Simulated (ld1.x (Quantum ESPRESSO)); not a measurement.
Scattering properties, PAW potential for tungsten

tungsten (W), PAW, made with ld1.x (Quantum ESPRESSO) 7.5 (LDA (PZ), scalar-relativistic). Core [Kr] 4d10 4f14 5s2, reference 5p6 5d4 6s2 6p0. Waves: 6s (bound): rcut 2.40, rcutus 2.75 bohr; 6s channel at 1.95 Ry: rcut 2.40, rcutus 2.75 bohr; 5p (bound): rcut 2.05, rcutus 2.20 bohr; 6p (bound, empty): rcut 2.05, rcutus 2.20 bohr; 5d (bound): rcut 2.15, rcutus 2.25 bohr; 5d channel at 0.75 Ry: rcut 2.15, rcutus 2.25 bohr; 5f channel at -0.05 Ry: rcut 2.40, rcutus 2.60 bohr; 5f channel at 1.7 Ry: rcut 2.40, rcutus 2.60 bohr. Local part: all-electron potential smoothed inside 1.80 bohr (lloc = -1). Core correction: Bessel-smoothed model core inside 1.65 bohr. Augmentation charge: PSQ, radius 1.85 bohr.

The phase is arctan(r·u′/u) with u = r·R(r), unwrapped; energies in Ry, scanned from -5 to 5 Ry. A pole is an energy at which the radial function vanishes at the test radius. The pseudo phase is shifted by a multiple of π to meet the all-electron one at the reference energy, and phase errors are pseudo minus all-electron; the curves can meet again beyond the range given. Levels narrower than the energy grid can be missing from the lists of poles.

```json
{"channel": "s", "radius (bohr)": "3.01", "reference energy (Ry)": "-0.43", "poles, all-electron": "1.03", "poles, pseudo": "1.03", "unbroken range about the reference energy with phases within 0.05 rad": "below 3.7", "phase error 1 Ry above the reference energy (rad)": "-0.000"}
{"channel": "p", "radius (bohr)": "3.01", "reference energy (Ry)": "-0.11", "poles, all-electron": "-3.16, 2.34", "poles, pseudo": "-3.16, -2.97, 2.13", "unbroken range about the reference energy with phases within 0.05 rad": "-2.9 to 3.1", "phase error 1 Ry above the reference energy (rad)": "-0.017"}
{"channel": "d", "radius (bohr)": "3.01", "reference energy (Ry)": "-0.34", "poles, all-electron": "-0.01, 4.67", "poles, pseudo": "-0.01, 4.08", "unbroken range about the reference energy with phases within 0.05 rad": "below 4.1", "phase error 1 Ry above the reference energy (rad)": "+0.000"}
{"channel": "f", "radius (bohr)": "3.01", "reference energy (Ry)": "-0.05", "poles, all-electron": "-2.44, 2.95", "poles, pseudo": "2.91", "unbroken range about the reference energy with phases within 0.05 rad": "-2.4 to 3.7", "phase error 1 Ry above the reference energy (rad)": "-0.000"}
```

Note: ghost state, extra bound levels that the all-electron valence spectrum of the same l lacks: s at -74.3 eV (p not tested). A true bound ghost makes a file unfit for plane-wave use. Its overlap operator is not positive definite in a basis up to 400 Ry (lowest eigenvalue p -0.50), so the file is unfit for use: the generalised eigenproblem breaks down once the basis is large enough, and its test numbers describe a broken file.

Phases in the s channel:

```json
{"E (Ry)": "-5.00", "all-electron": "1.409", "pseudo": "1.408"}
{"E (Ry)": "-4.48", "all-electron": "1.397", "pseudo": "1.396"}
{"E (Ry)": "-3.96", "all-electron": "1.382", "pseudo": "1.381"}
{"E (Ry)": "-3.44", "all-electron": "1.363", "pseudo": "1.362"}
{"E (Ry)": "-2.92", "all-electron": "1.337", "pseudo": "1.337"}
{"E (Ry)": "-2.40", "all-electron": "1.299", "pseudo": "1.298"}
{"E (Ry)": "-1.88", "all-electron": "1.235", "pseudo": "1.235"}
{"E (Ry)": "-1.36", "all-electron": "1.103", "pseudo": "1.103"}
{"E (Ry)": "-0.84", "all-electron": "0.673", "pseudo": "0.673"}
{"E (Ry)": "-0.32", "all-electron": "-0.784", "pseudo": "-0.784"}
{"E (Ry)": "0.20", "all-electron": "-1.352", "pseudo": "-1.353"}
{"E (Ry)": "0.72", "all-electron": "-1.516", "pseudo": "-1.516"}
{"E (Ry)": "1.24", "all-electron": "-1.600", "pseudo": "-1.600"}
{"E (Ry)": "1.76", "all-electron": "-1.664", "pseudo": "-1.664"}
{"E (Ry)": "2.28", "all-electron": "-1.729", "pseudo": "-1.729"}
{"E (Ry)": "2.80", "all-electron": "-1.817", "pseudo": "-1.818"}
{"E (Ry)": "3.32", "all-electron": "-1.985", "pseudo": "-1.993"}
{"E (Ry)": "3.84", "all-electron": "-2.511", "pseudo": "-2.583"}
{"E (Ry)": "4.36", "all-electron": "-3.848", "pseudo": "-3.968"}
{"E (Ry)": "4.88", "all-electron": "-4.351", "pseudo": "-4.406"}
```

Run time: the calculation behind this took 1.4 s of wall time on one thread (processor not recorded).
